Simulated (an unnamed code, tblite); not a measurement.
Cost and result up the ladder for B(H2O)F3 (BOF₃H₂) (7 atoms). The state is a singlet with charge 0. Geometry: r2SCAN-D4/def2-SVP.

```xyz
7

B     0.4994    0.1320    0.5433
O    -0.8349   -0.4241   -0.5010
H    -0.4126   -0.7463   -1.3137
H    -1.3259    0.3752   -0.7508
F     0.2887   -0.5360    1.6844
F     0.2350    1.4610    0.5531
F     1.5504   -0.2619   -0.2154
```

The unnamed code on 4 threads of Arm Neoverse V2 on a shared host; xTB runs through tblite. Times are rough, summed over both states, and most runs start from the orbitals of an earlier one. PBE0-D4/def2-TZVP serves as the yardstick here, not as an exact answer. The other state is a doublet.

The xTB rows come from tblite. HOMO above LUMO, or a gap near zero within one spin, warns that the state may not be the lowest or that an electron is smeared out.

Raw xTB energies of ions are shifted by several eV.

```csv
level,functions,wall time,vertical IE (eV),difference from PBE0-D4/def2-TZVP (eV),remarks
GFN2-xTB,22,–,17.54,3.91,–
GFN1-xTB,24,–,18.42,4.79,–
PBE-D4/def2-TZVP (with forces),167,2.8 s,12.72,-0.91,gap within one spin near zero (+1 doublet)
PBE0-D4/def2-TZVP,167,3.4 s,13.64,0.00,–
r2SCAN-D4/def2-TZVP,167,5.3 s,13.09,-0.54,–
```
